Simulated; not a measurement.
Values are calculated unless marked as measured or tabulated.
Exchange energies: the exact (Fock) value of the Kohn-Sham orbitals and density-functional approximations, in hartree. Species: In+ [Kr] 4d10 5s2; Pd [Kr] 4d10; Rb4+ [Ar] 3d10 4s2 4p3; Mn [Ar] 3d5 4s2. Code: a radial shooting solver on a logarithmic mesh with Libxc functionals. Model: non-relativistic Kohn-Sham, PBE, spin-polarised, spherical densities, point nucleus. Every spin shell is full or empty, so the densities are truly spherical. Functionals are evaluated on that one density, not self-consistently.

functional       In+        Pd      Rb4+        Mn
exact       -153.542  -138.957  -96.4884  -50.8762
LDA          -146.06   -132.07   -91.166   -47.613
RPBE         -153.22   -138.74   -96.346   -50.940
PW91         -153.57   -139.04   -96.508   -50.970
OPTX         -155.43   -140.63   -97.391   -51.199
WC           -152.24   -137.81   -95.557   -50.357
SOGGA        -150.05   -135.79   -94.050   -49.462
G96          -154.10   -139.51   -96.818   -51.087
TPSS         -153.15   -138.69   -96.379   -51.009
SCAN         -153.83   -139.28   -96.726   -51.080
r2SCAN       -153.42   -138.90   -96.461   -50.940
MS2          -152.68   -138.26   -96.068   -50.867
MVS          -153.67   -139.11   -96.528   -50.891

Time and hardware: 4 timed runs behind this took 0.17 to 0.23 s of wall time each, on one thread of Intel Xeon Platinum 8488C. The hosts were shared with other jobs.
